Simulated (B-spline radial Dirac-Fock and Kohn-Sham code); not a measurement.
# What relativity does to the binding energies of Bk⁵⁰⁺

System: the Bk⁵⁰⁺ ion, [Kr] 4d10 4f1.

Both columns are ΔSCF binding energies of the configuration average from a radial finite-basis atomic code: non-relativistic Hartree-Fock with a point nucleus, and Dirac-Fock with a finite nucleus and the Coulomb interaction alone, averaged over the two j levels with weights 2j+1.

```tsv
shell	Hartree-Fock (eV)	Dirac-Fock (eV)	shift (eV)	shift (%)
1s	115182.2	134891.1	+19708.82	+17.11
2s	22331.7	27844.2	+5512.44	+24.68
2p	21692.5	23620.0	+1927.44	+8.89
3s	7510.8	8987.9	+1477.09	+19.67
3p	7202.4	7788.5	+586.13	+8.14
3d	6637.8	6632.9	-4.99	-0.08
4s	3432.3	3924.7	+492.35	+14.34
4p	3285.2	3490.3	+205.09	+6.24
4d	3016.8	3033.5	+16.75	+0.56
4f	2703.1	2673.5	-29.56	-1.09
```

Relativity binds 1s, 2s, 2p, 3s, 3p, 4s, 4p, 4d more strongly, among those listed most of all 2s in relative terms, and 3d, 4f more weakly, because the contracted s and p shells screen the nucleus better.

Values without a named source are computed, but for edge energies of neutral atoms, which are taken from tables.
